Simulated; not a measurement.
Species: Np2+. Configuration: [Rn] 5f5. All-electron calculation, Dirac Kohn-Sham, HCTH/407, spin-unpolarised, spherical densities, finite nucleus; open shells are shared between the two j in proportion to 2j + 1; Fermi nuclear charge, rms radius 5.7436 fm. Program: a radial shooting solver on a logarithmic mesh with Libxc functionals.

Radial electron density D(r) = 4 pi r^2 rho(r):

r (bohr),D(r) (e/bohr)
0.001768,48.86
0.002377,67.47
0.003195,89.57
0.004262,112.3
0.00573,132.6
0.007703,144.1
0.01036,142.8
0.01392,132.5
0.01872,127.4
0.02517,142.9
0.03384,171.5
0.0455,178.6
0.06117,154.3
0.08224,150.1
0.1106,174.9
0.1475,151.1
0.1983,109.5
0.2666,125.4
0.3584,104.4
0.4819,53.08
0.6479,40.38
0.871,29.21
1.171,16.28
1.574,10.01
2.117,4.624
2.846,1.176
3.826,0.1738
5.144,0.01384

D(r) has 4 maxima, at r = 0.00869, 0.0413, 0.116, 0.286 bohr, and minima at 0.0178, 0.0729, 0.205 bohr, inside which lie 2.08, 10.87, 30.15 electrons.

The calculation behind this took 0.27 s on one thread (processor not recorded).
